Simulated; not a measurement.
Isoelectronic series with 44 electrons, each ion in its NIST ground configuration. All-electron calculation, scalar-relativistic Kohn-Sham, PBE, spin-polarised, spherical densities, finite nucleus; open shells are filled with parallel spins first (spin-orbit coupling, left out, can overturn this in heavy ions); Fermi nuclear charge, rms radius of each element as measured or else 0.836 A^(1/3) + 0.57 fm. Program: a radial shooting solver on a logarithmic mesh with Libxc functionals. Total energies (hartree) and mean radii <r> (bohr) (* marks an orbital that is empty in some or all of the ions):

| ion | configuration | E (hartree) | 5s down* | 4d down | 5s up* | 4d up |
|---|---|---|---|---|---|---|
| Ru | [Kr] 4d7 5s1 | -4530.74963 | 3.518 | 1.728 | 3.300 | 1.689 |
| Ag3+ | [Kr] 4d8 | -5313.52679 | 2.346 | 1.253 | 2.321 | 1.245 |
| Sn6+ | [Kr] 4d8 | -6167.28657 | 1.841 | 1.009 | 1.830 | 1.005 |
| I9+ | [Kr] 4d8 | -7092.68708 | 1.542 | 0.8577 | 1.535 | 0.8558 |
| Ba12+ | [Kr] 4d8 | -8090.7787 | 1.336 | 0.7510 | 1.331 | 0.7498 |
| Pr15+ | [Kr] 4d8 | -9162.8263 | 1.182 | 0.6702 | 1.179 | 0.6693 |
| Sm18+ | [Kr] 4d8 | -10310.2358 | 1.062 | 0.6062 | 1.060 | 0.6055 |
| Tb21+ | [Kr] 4d8 | -11534.7029 | 0.9654 | 0.5540 | 0.9635 | 0.5534 |
| Er24+ | [Kr] 4d8 | -12837.9075 | 0.8848 | 0.5105 | 0.8833 | 0.5100 |
| Lu27+ | [Kr] 4d8 | -14221.9337 | 0.8165 | 0.4735 | 0.8153 | 0.4731 |
| W30+ | [Kr] 4d8 | -15689.0714 | 0.7578 | 0.4416 | 0.7567 | 0.4413 |
| Ir33+ | [Kr] 4d8 | -17241.7038 | 0.7066 | 0.4138 | 0.7057 | 0.4135 |
| Hg36+ | [Kr] 4d8 | -18882.5759 | 0.6615 | 0.3894 | 0.6607 | 0.3891 |
| Bi39+ | [Kr] 4d8 | -20614.7809 | 0.6214 | 0.3676 | 0.6207 | 0.3674 |
| Rn42+ | [Kr] 4d8 | -22441.4582 | 0.5854 | 0.3482 | 0.5848 | 0.3480 |
| Ac45+ | [Kr] 4d8 | -24367.1824 | 0.5528 | 0.3307 | 0.5523 | 0.3306 |
| U48+ | [Kr] 4d8 | -26395.0549 | 0.5232 | 0.3149 | 0.5228 | 0.3147 |

Cost: 17 timed runs behind this took 0.25 to 5.9 s of wall time each (median 0.27 s), on one thread of Arm Neoverse N1. The hosts were shared with other jobs, which can slow a run.
